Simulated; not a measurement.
A set of 12 reactions (ligand exchange), with CCSD(T)/CBS values in kJ/mol:

```json
{"reaction": "`[OH][GeH2][SiH2][SiH3]` + `O[SiH](Cl)Cl` → `[SiH3]O[SiH](Cl)Cl` + `[OH][GeH2][SiH3]`", "ΔE": "-94.9"}
{"reaction": "`FC1([SiH3])O[SiH2]1` + `O[Si]F` → `F[Si]O[SiH3]` + `FC1O[SiH2]1`", "ΔE": "-108.2"}
{"reaction": "`C=CC#C[SeH]` + H₂Se → `[SeH][SeH]` + `C#CC=C`", "ΔE": "-39.3"}
{"reaction": "`[OH][InH][B](Cl)Cl` + `N[SiH3]` → `[OH][InH][NH][SiH3]` + `ClBCl`", "ΔE": "-39.3"}
{"reaction": "`OC[Te][GeH3]` + `NC1=C[SiH2]1` → `[GeH3][NH]C1=C[SiH2]1` + `OC[TeH]`", "ΔE": "53.4"}
{"reaction": "`B[CH2][AlH][GeH3]` + `OC#C[SiH3]` → `[SiH3]C#C[O][GeH3]` + `B[CH2][AlH2]`", "ΔE": "-9.1"}
{"reaction": "`BCC(F)S` + `O=C[SeH]` → `B[Se]C=O` + `CC(F)S`", "ΔE": "-88.7"}
{"reaction": "`CB([SiH3])[SiH3]` + `[NH2][SbH][OH]` → `[OH][SbH][NH][SiH3]` + `CB[SiH3]`", "ΔE": "-74.3"}
{"reaction": "`[F][Sb]([F])[SiH3]` + `NC[SiH2]S` → `NC[SiH2]S[SiH3]` + `[F][SbH][F]`", "ΔE": "-41.1"}
{"reaction": "`F[C@H]1O[Si@H]1[SiH3]` + `OB(O)Cl` → `OB(Cl)O[SiH3]` + `FC1O[SiH2]1`", "ΔE": "-82.7"}
{"reaction": "`BC[SiH2]F` + `BC(=C)O` → `BC(=C)O[SiH2]F` + `BC`", "ΔE": "-79.3"}
{"reaction": "`BC1=CC1F` + `[CH2]1[NH][AlH]1` → `B[N]1[CH2][AlH]1` + `FC1C=C1`", "ΔE": "-98.9"}
```

Isolated molecules relaxed with PBE0-D4/def2-TZVP; ΔE leaves out vibrations. CCSD(T)/CBS adds triple-zeta CCSD(T) − MP2 to the extrapolated MP2 energy (def2 sets, frozen cores). This one scheme is used for every species. DFT in def2-TZVPP. B3LYP here is the variant with VWN-RPA as its local correlation; programs differ in this. Elements past krypton have def2 core potentials. For Ge, In, Sb, Se, Te outer-core shells are correlated without core-valence functions, which leaves a few kJ/mol of doubt a bond. Scalar relativity is left out up to krypton. Each species was taken in one conformer, which may not be the lowest. Close contacts that the SMILES don't draw, and that count in the energies: S···B 2.15 Å in `BCC(F)S`.

Q: Give the mean, mean absolute and largest difference (level minus CCSD(T)/CBS, kJ/mol) for: r2SCAN-D4, B3LYP-D4, ωB97M-V, PBE, r2SCAN, PBE0, B3LYP, MP2/def2-TZVPP, SCS-MP2/def2-TZVPP, CCSD/def2-TZVPP, CCSD(T)/def2-TZVPP, MP2/def2-QZVPP, MP2/CBS(def2), CCSD/CBS(def2). (An estimate is asked.)

A: the program gave:
| level | mean | mean absolute | largest |
| --- | --- | --- | --- |
| r2SCAN-D4 | 6.0 | 6.2 | 13.0 |
| B3LYP-D4 | 0.5 | 2.5 | 6.8 |
| ωB97M-V | 0.5 | 2.7 | 9.9 |
| PBE | 15.7 | 15.7 | 27.8 |
| r2SCAN | 6.1 | 6.1 | 12.5 |
| PBE0 | 10.6 | 10.6 | 19.0 |
| B3LYP | 0.9 | 3.5 | 10.0 |
| MP2/def2-TZVPP | -3.2 | 6.3 | 13.2 |
| SCS-MP2/def2-TZVPP | -6.7 | 8.3 | -17.0 |
| CCSD/def2-TZVPP | -2.9 | 3.9 | -7.4 |
| CCSD(T)/def2-TZVPP | -0.8 | 2.6 | 8.1 |
| MP2/def2-QZVPP | -3.2 | 5.4 | -9.8 |
| MP2/CBS(def2) | -2.4 | 4.5 | -8.4 |
| CCSD/CBS(def2) | -2.1 | 2.3 | -4.7 |

The largest T1 diagnostic in the set is 0.016, for `[OH][InH][B](Cl)Cl` (customary mark 0.02).

CCSD(T)/CBS is a level of theory with its own doubt, and the functionals carry their triple-zeta basis error, so these figures describe this set and don't rank the functionals.

Wall-clock times of runs on species here (3 to 14 atoms): PBE0-D4/def2-TZVPP single point (47 runs), 0.56 to 15 s each on 2 to 4 threads, plus one NVIDIA H100 GPU for 2 of the runs; r2SCAN-D4/def2-TZVPP single point (47 runs), 1.2 to 18 s each on 2 to 4 threads, plus one NVIDIA H100 GPU for 2 of the runs; B97M-V/def2-TZVPP single point (36 runs), 2 to 30 s each on 2 to 4 threads, plus one NVIDIA H100 GPU for one of the runs; wB97M-V/def2-TZVPP single point (47 runs), 1.8 to 36 s each on 2 to 4 threads, plus one NVIDIA H100 GPU for 2 of the runs; PBE0-D4/def2-TZVP relaxation (47 runs), 3.7 to 92 s each on 2 to 4 threads, plus one NVIDIA H100 GPU for 2 of the runs; PBE0-D4/def2-TZVP vibrational analysis (35 runs), 4.5 s to 6.5 min each on 2 to 4 threads, plus one NVIDIA H100 GPU for one of the runs. They ran on various AMD EPYC, Arm Neoverse and Intel Xeon processors (where recorded). Some hosts and some GPUs were shared with other jobs. The program was a development build.
